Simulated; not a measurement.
Another site gives an ion 1.04 eV lower (`CC(=O)[O-]`) at the level frozen-core CCSD(T)/aug-cc-pVTZ // PBE-D3(BJ)/def2-TZVPD.

Level of theory: frozen-core CCSD(T)/aug-cc-pVTZ // PBE-D3(BJ)/def2-TZVPD.

Input:
```yaml
crystal:
  periodic: [false, false, false]
  atoms:
    - { symbol: C, position_ang: [-1.06551, -0.120665, 0.090956] }
    - { symbol: C, position_ang: [0.247518, 0.292609, -0.02734] }
    - { symbol: O, position_ang: [0.761473, 1.447307, -0.081066] }
    - { symbol: O, position_ang: [1.205929, -0.792174, -0.103676] }
    - { symbol: H, position_ang: [-1.322502, -1.178896, 0.120969] }
    - { symbol: H, position_ang: [-1.855126, 0.626508, 0.155101] }
    - { symbol: H, position_ang: [2.029696, -0.27326, -0.178959] }
basis:
  gaussian: { orbitals: aug-cc-pVTZ }
correlation:
  method: ccsd_t
total_charge: -1
```

Output:

```
Functional definition: HF
1490 factors; integrals over basis functions are off by at most 1.0e-3 eV
mean field evaluation 1: about -6181.8439 eV, gradient 3.5e1 eV
mean field evaluation 2: about -6181.8446 eV, gradient 3.5e1 eV
mean field evaluation 4: about -6184.6882 eV, gradient 3.8e0 eV
mean field evaluation 8: about -6184.7332 eV, gradient 1.1e-1 eV
mean field evaluation 16: about -6184.7270 eV, gradient 1.5e0 eV
mean field -6184.73326917 eV, -227.2847554791 hartree, gradient 1.8e-6 eV, S^2 0.000000; 0 other end points of the search recorded, 0 dependent functions left out
4 core orbitals not correlated
reference -6184.73326917 eV, -227.2847554791 hartree; 12, 12 occupied and 237, 237 virtual orbitals, 1490 factors
second order -22.80598980 eV of doubles, -0.00000000 eV of singles
cycle   1  -22.22516113 eV  change    5.8e-1 eV  update   1.2e-1
cycle   2  -22.80303617 eV  change   -5.8e-1 eV  update   4.0e-2
cycle   3  -22.95013625 eV  change   -1.5e-1 eV  update   2.0e-2
cycle   4  -22.94046422 eV  change    9.7e-3 eV  update   6.4e-3
cycle   5  -22.93233926 eV  change    8.1e-3 eV  update   3.2e-3
cycle   6  -22.93354921 eV  change   -1.2e-3 eV  update   1.3e-3
cycle   7  -22.93385584 eV  change   -3.1e-4 eV  update   6.5e-4
cycle   8  -22.93336328 eV  change    4.9e-4 eV  update   2.8e-4
cycle   9  -22.93331743 eV  change    4.6e-5 eV  update   1.2e-4
cycle  10  -22.93351732 eV  change   -2.0e-4 eV  update   6.3e-5
cycle  11  -22.93342716 eV  change    9.0e-5 eV  update   2.6e-5
cycle  12  -22.93342168 eV  change    5.5e-6 eV  update   1.1e-5
perturbative correction -1.07822831 eV, -0.0396241595 hartree
Total energy: -6208.74491916 eV, -228.1671673407 hartree
```

Cost: very roughly 6 core-minutes.
